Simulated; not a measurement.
Reactions of `[NH2][ZnH]`.

Isolated molecules relaxed with PBE0-D4/def2-TZVP; ΔE leaves out vibrations. CCSD(T)/CBS is the MP2 limit (def2-TZVPP, def2-QZVPP) plus CCSD(T) − MP2 in def2-TZVPP, frozen cores. This one scheme is used for every species. Functionals use def2-TZVPP. def2 core potentials past Kr. For Br, Ga, Ge, In outer-core shells are correlated without core-valence functions, which leaves a few kJ/mol of doubt a bond. Scalar relativity is left out up to krypton. Each species was taken in one conformer, which may not be the lowest.

| reaction | CCSD(T)/CBS(def2) (eV) |
| --- | --- |
| `[NH2][ZnH]` + `CNC` → `C[N](C)[ZnH]` + NH₃ | 0.08 |
| `[NH2][ZnH]` + `OCF` → `FC[O][ZnH]` + NH₃ | ? |
| `[NH2][ZnH]` + `[NH2][Ga]([Cl])[O][SiH3]` → `[SiH3][O][ZnH]` + `[NH2][Ga]([NH2])[Cl]` | ? |
| `[NH2][ZnH]` + `COC(N)[SiH3]` → `N[CH]([SiH3])[ZnH]` + `CON` | 2.19 |
| `[NH2][ZnH]` + `C=C=CS` → `C=C=[CH][ZnH]` + `NS` | 0.69 |
| `[NH2][ZnH]` + `O=CC(O)[SiH2]O` → `[NH2][Zn][OH]` + `O=CC[SiH2]O` | ? |
| `[NH2][ZnH]` + `[OH][InH2]` → `[OH][InH][ZnH]` + NH₃ | -0.56 |
| `[NH2][ZnH]` + CH₃NH₂ → `C[NH][ZnH]` + NH₃ | 0.06 |
| `[NH2][ZnH]` + `BNC` → `B[N](C)[ZnH]` + NH₃ | -0.01 |
| `[NH2][ZnH]` + `[GeH][Br]` → `[NH2][Zn][Br]` + `[GeH2]` | -0.15 |

**Question.** Fill in the missing values. (An estimate is asked.)

**Answer.** The program gave: `[NH2][ZnH]` + `OCF` → `FC[O][ZnH]` + NH₃: -0.49 eV; `[NH2][ZnH]` + `[NH2][Ga]([Cl])[O][SiH3]` → `[SiH3][O][ZnH]` + `[NH2][Ga]([NH2])[Cl]`: -0.24 eV; `[NH2][ZnH]` + `O=CC(O)[SiH2]O` → `[NH2][Zn][OH]` + `O=CC[SiH2]O`: -1.41 eV.

Largest T1 diagnostic: 0.017, for `[OH][InH][ZnH]`.

Wall-clock times of runs on species here (3 to 14 atoms): PBE0-D4/def2-TZVPP single point (27 runs), 0.46 to 10 s each on 2 to 4 threads; PBE0-D4/def2-TZVP vibrational analysis (21 runs), 3 s to 2.4 min each on 2 to 4 threads, plus one NVIDIA H100 GPU for one of the runs. They ran on various AMD EPYC, Arm Neoverse and Intel Xeon processors (where recorded). Some hosts and some GPUs were shared, so the times are rough. The program was a development build.
